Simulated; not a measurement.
All-electron atom: W XLVI in [Ar] 3d10 4s1 (the NIST ground configuration). Calculated with a radial shooting solver on a logarithmic mesh with Libxc functionals: Dirac Kohn-Sham, PBE, spin-unpolarised, spherical densities, point nucleus.

Spin-orbit splittings of the eigenvalues, e(l+1/2) - e(l-1/2), with zeta = 2 splitting/(2l+1) and mean radii in bohr:

| shell | occ. | splitting (eV) | zeta (eV) | <r> j=l-1/2 | <r> j=l+1/2 |
|---|---|---|---|---|---|
| 2p | 6 | 1360 | 906.4 | 0.06350 | 0.07141 |
| 3p | 6 | 307.3 | 204.9 | 0.1865 | 0.2001 |
| 3d | 10 | 67.99 | 27.20 | 0.1743 | 0.1785 |

Time and hardware: the run behind this needed 0.09 s of wall time on one thread (processor not recorded).
